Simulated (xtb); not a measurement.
All values below come from GFN2-xTB in xtb 6.7.1.

```
xtb start.xyz --ohess tight --gfn 2 --chrg 0 --uhf 0 --iterations 400

# start.xyz
8

Si    -1.173730    -0.068584     0.017371
Ge     1.157636     0.044078    -0.025474
H     -1.547280    -1.365272     0.584511
H     -1.713160     0.060953    -1.321672
H     -1.675735     1.048377     0.822197
H      1.701684     0.128074     1.413675
H      1.757374    -1.195084    -0.684828
H      1.493211     1.347458    -0.805780
```

Output:

```
[...]
         2        2.0000           -0.5915022             -16.0956
         3        2.0000           -0.4414979             -12.0138
         4        2.0000           -0.4414959             -12.0137
         5        2.0000           -0.4283742             -11.6567
         6        2.0000           -0.4283664             -11.6564
         7        2.0000           -0.3918432             -10.6626 (HOMO)
         8                         -0.2024128              -5.5079 (LUMO)
         9                         -0.2024084              -5.5078
        10                         -0.1850946              -5.0367
        11                         -0.1356462              -3.6911
        12                         -0.1356388              -3.6909
       ...                                ...                  ...
        24                          1.3363398              36.3637
      -------------------------------------------------------------
                  HL-Gap            0.1894305 Eh            5.1547 eV
             Fermi-level           -0.2971280 Eh           -8.0853 eV


         :::::::::::::::::::::::::::::::::::::::::::::::::::::
         ::                     SUMMARY                     ::
         :::::::::::::::::::::::::::::::::::::::::::::::::::::
         :: total energy              -6.707415816087 Eh    ::
         :: gradient norm              0.000050665953 Eh/a0 ::
         :: HOMO-LUMO gap              5.154664981501 eV    ::
         ::.................................................::
         :: SCC energy                -6.759905682823 Eh    ::
         :: -> isotropic ES            0.010737407605 Eh    ::
         :: -> anisotropic ES          0.001949716148 Eh    ::
         :: -> anisotropic XC          0.003714677605 Eh    ::
         :: -> dispersion             -0.003913049391 Eh    ::
         :: repulsion energy           0.052489866736 Eh    ::
         :: add. restraining           0.000000000000 Eh    ::
         :: total charge               0.000000000000 e     ::
         :::::::::::::::::::::::::::::::::::::::::::::::::::::

           -------------------------------------------------
          |                Numerical Hessian                |
           -------------------------------------------------
step length          :   0.00500
SCC accuracy         :   0.30000
Hessian scale factor :   1.00000
frozen atoms in %    :   0.00000    0
RMS gradient         :   0.00005
estimated CPU  time      0.00 min
estimated wall time      0.00 min

writing file <hessian>.

 projected vibrational frequencies (cm⁻¹)
eigval :       -0.00    -0.00    -0.00    -0.00     0.00     0.00
eigval :       37.52   346.66   346.74   380.37   501.06   501.07
eigval :      744.46   790.21   790.28   857.99   897.37   897.45
eigval :     1933.75  2021.59  2022.01  2253.85  2257.58  2257.62
           -------------------------------------------------
          |                Property Printout                |
           -------------------------------------------------

    * Orbital Energies and Occupations

         #    Occupation            Energy/Eh            Energy/eV
      -------------------------------------------------------------
         1        2.0000           -0.7231260             -19.6773
         2        2.0000           -0.5915022             -16.0956
         3        2.0000           -0.4414979             -12.0138
         4        2.0000           -0.4414959             -12.0137
         5        2.0000           -0.4283742             -11.6567
         6        2.0000           -0.4283664             -11.6564
         7        2.0000           -0.3918432             -10.6626 (HOMO)
         8                         -0.2024128              -5.5079 (LUMO)
         9                         -0.2024084              -5.5078
        10                         -0.1850946              -5.0367
        11                         -0.1356462              -3.6911
        12                         -0.1356388              -3.6909
        13                         -0.0578439              -1.5740
        14                         -0.0405482              -1.1034
        15                         -0.0405298              -1.1029
        16                          0.0751619               2.0453
        17                          0.0751717               2.0455
        18                          0.1816192               4.9421
       ...                                ...                  ...
        24                          1.3363398              36.3637
      -------------------------------------------------------------
                  HL-Gap            0.1894305 Eh            5.1547 eV
             Fermi-level           -0.2971280 Eh           -8.0853 eV

     #   Z          covCN         q      C6AA      α(0)
     1  14 Si       3.692     0.431    98.926    19.051
     2  32 Ge       3.750     0.022   171.434    23.503
     3   1 H        0.918    -0.098     5.484     3.663
     4   1 H        0.918    -0.098     5.484     3.663
     5   1 H        0.918    -0.098     5.484     3.663
     6   1 H        0.938    -0.053     4.173     3.194
     7   1 H        0.938    -0.053     4.173     3.194
     8   1 H        0.938    -0.053     4.173     3.194

 Mol. C6AA /au·bohr⁶  :       1301.016373
 Mol. C8AA /au·bohr⁸  :      64971.764171
 Mol. α(0) /au        :         63.123546

Wiberg/Mayer (AO) data.
largest (>0.10) Wiberg bond orders for each atom

 ---------------------------------------------------------------------------
     #   Z sym  total        # sym  WBO       # sym  WBO       # sym  WBO
 ---------------------------------------------------------------------------
     1  14 Si   3.595 --     3 H    0.887     4 H    0.887     5 H    0.887
                             2 Ge   0.780
     2  32 Ge   3.580 --     7 H    0.887     8 H    0.887     6 H    0.887
                             1 Si   0.780
     3   1 H    0.990 --     1 Si   0.887
     4   1 H    0.990 --     1 Si   0.887
     5   1 H    0.990 --     1 Si   0.887
     6   1 H    0.997 --     2 Ge   0.887
     7   1 H    0.997 --     2 Ge   0.887
     8   1 H    0.997 --     2 Ge   0.887
 ---------------------------------------------------------------------------

Topologies differ in total number of bonds
Writing topology from bond orders to xtbtopo.mol

molecular dipole:
                 x           y           z       tot (Debye)
 q only:       -0.520      -0.031       0.012
   full:       -0.496      -0.029       0.011       1.262
molecular quadrupole (traceless):
                xx          xy          yy          xz          yz          zz
 q only:       -1.001      -0.089       0.498       0.034       0.002       0.503
  q+dip:       -2.962      -0.264       1.474       0.099       0.006       1.488
   full:       -2.675      -0.239       1.331       0.090       0.005       1.344

           -------------------------------------------------
          |                Geometry Summary                 |
           -------------------------------------------------

      molecular mass/u    :      106.7606934
   center of mass at/Å    :        0.4381636       0.0259922      -0.0097003
  moments of inertia/u·Å² :        0.1123785E+02   0.1351296E+03   0.1351301E+03
rotational constants/cm⁻¹ :        0.1500076E+01   0.1247515E+00   0.1247511E+00

 * 7 selected distances

     #   Z          #   Z                                           value/Å
     1  14 Si       2  32 Ge                                      2.3304044 (max)
     1  14 Si       3   1 H                                       1.4631288
     1  14 Si       4   1 H                                       1.4631314
     1  14 Si       5   1 H                                       1.4631248 (min)
     2  32 Ge       6   1 H                                       1.5009986
     2  32 Ge       7   1 H                                       1.5009970
     2  32 Ge       8   1 H                                       1.5010770

 * 3 distinct bonds (by element types)

   Z      Z             #   av. dist./Å        max./Å        min./Å
   1 H   14 Si          3     1.4631283     1.4631314     1.4631248
   1 H   32 Ge          3     1.5010242     1.5010770     1.5009970
  14 Si  32 Ge          1     2.3304044     2.3304044     2.3304044

           -------------------------------------------------
Refinement of some symmetry elements was terminated before convergence was reached.
Some symmetry elements may remain unidentified.
Molecule has the following symmetry elements: (C3)
It seems to be the C3 point group
          |               Frequency Printout                |
           -------------------------------------------------
 projected vibrational frequencies (cm⁻¹)
eigval :       -0.00    -0.00    -0.00    -0.00     0.00     0.00
eigval :       37.52   346.66   346.74   380.37   501.06   501.07
eigval :      744.46   790.21   790.28   857.99   897.37   897.45
eigval :     1933.75  2021.59  2022.01  2253.85  2257.58  2257.62
 reduced masses (amu)
   1:  6.64   2: 26.35   3: 57.10   4: 57.18   5: 58.44   6: 33.80   7:  1.01   8:  2.59
   9:  2.59  10: 38.47  11:  5.80  12:  5.80  13:  3.36  14:  1.76  15:  1.76  16:  3.27
  17:  1.58  18:  1.58  19:  1.48  20:  2.05  21:  2.05  22:  1.32  23:  2.14  24:  2.14
 IR intensities (km·mol⁻¹)
   1:  0.00   2:  0.46   3:  0.26   4:  0.03   5:  0.02   6:  0.27   7:  0.00   8: 53.07
   9: 53.17  10:  1.44  11:  1.74  12:  1.77  13:******  14:138.67  15:138.19  16: 49.83
  17:130.86  18:130.68  19:228.16  20:498.40  21:496.90  22: 92.92  23:415.47  24:415.45
 Raman intensities (Ä⁴*amu⁻¹)
   1:  0.00   2:  0.00   3:  0.00   4:  0.00   5:  0.00   6:  0.00   7:  0.00   8:  0.00
   9:  0.00  10:  0.00  11:  0.00  12:  0.00  13:  0.00  14:  0.00  15:  0.00  16:  0.00
  17:  0.00  18:  0.00  19:  0.00  20:  0.00  21:  0.00  22:  0.00  23:  0.00  24:  0.00
 output can be read by thermo (or use thermo option).
 writing <g98.out> molden fake output.
 recommended (thermochemical) frequency scaling factor: 1.0
           -------------------------------------------------
          |             Thermodynamic Functions             |
           -------------------------------------------------

c3  symmetry found (for desy threshold:  0.10E+00) used in thermo

          ...................................................
          :                      SETUP                      :
          :.................................................:
          :  # frequencies                          18      :
          :  # imaginary freq.                       0      :
          :  linear?                             false      :
          :  only rotor calc.                    false      :
          :  symmetry                               c3      :
          :  rotational number                       3      :
          :  scaling factor                  1.0000000      :
          :  rotor cutoff                   50.0000000 cm⁻¹ :
          :  imag. cutoff                  -20.0000000 cm⁻¹ :
          :.................................................:

    mode    ω/cm⁻¹     T·S(HO)/kcal·mol⁻¹    T·S(FR)/kcal·mol⁻¹   T·S(vib)
   ------------------------------------------------------------------------
       1     37.52    -1.60575 ( 24.08%)    -1.14017 ( 75.92%)    -1.25229
   ------------------------------------------------------------------------

   temp. (K)  partition function   enthalpy   heat capacity  entropy
                                   cal/mol     cal/K/mol   cal/K/mol   J/K/mol
 298.15  VIB   14.7                 1757.088     12.101     10.053
         ROT  0.115E+05              888.752      2.981     21.568
         INT  0.170E+06             2645.840     15.081     31.621
         TR   0.107E+28             1481.254      4.968     39.895
         TOT                        4127.0938    20.0496    71.5161   299.2232

       T/K    H(0)-H(T)+PV         H(T)/Eh          T*S/Eh         G(T)/Eh
   ------------------------------------------------------------------------
    298.15    0.657694E-02    0.517703E-01    0.339796E-01    0.177907E-01
   ------------------------------------------------------------------------

         :::::::::::::::::::::::::::::::::::::::::::::::::::::
         ::                  THERMODYNAMIC                  ::
         :::::::::::::::::::::::::::::::::::::::::::::::::::::
         :: total free energy          -6.689625113411 Eh   ::
         ::.................................................::
         :: total energy               -6.707415816087 Eh   ::
         :: zero point energy           0.045193348265 Eh   ::
         :: G(RRHO) w/o ZPVE           -0.027402645589 Eh   ::
         :: G(RRHO) contrib.            0.017790702676 Eh   ::
         :::::::::::::::::::::::::::::::::::::::::::::::::::::

optimized geometry written to: xtbopt.xyz

           -------------------------------------------------
          | TOTAL ENERGY               -6.707415816087 Eh   |
          | TOTAL ENTHALPY             -6.655645525183 Eh   |
          | TOTAL FREE ENERGY          -6.689625113411 Eh   |
          | GRADIENT NORM               0.000050666903 Eh/α |
          | HOMO-LUMO GAP               5.154665086449 eV   |
           -------------------------------------------------

------------------------------------------------------------------------
```

Cost: about 0.24 core-seconds (a rough figure).
